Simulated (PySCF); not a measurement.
Correlation energy of Ds⁹²⁺ (darmstadtium, charge +92)

[Ar], closed-shell 1S. Computed with PySCF 2.14 in an even-tempered Gaussian basis (16 s from 39 bohr⁻², ratio 2.5; 10 p from 51 bohr⁻², ratio 2.5; 4 d from 200 bohr⁻², ratio 2.7; 4 f from 290 bohr⁻², ratio 2.7), with no relativity, point nucleus. Frozen: 1s2; 16 electrons correlated; the 17 highest virtual orbitals of each spin left out.

| level | correlation energy (mhartree) |
| --- | --- |
| CCSD | -632.32 |
| (T) | -0.36 |
| CCSD(T) | -632.68 |

Diagnostics: T1 = 7.4e-05, D1 = 0.0002, largest double amplitude 0.008.

Is a single reference adequate?

Yes, within this model without spin-orbit coupling: T1 lies below 0.03 and no double amplitude reaches 0.07.

At this charge a non-relativistic calculation is a model, useful for the Z dependence of the correlation energy.
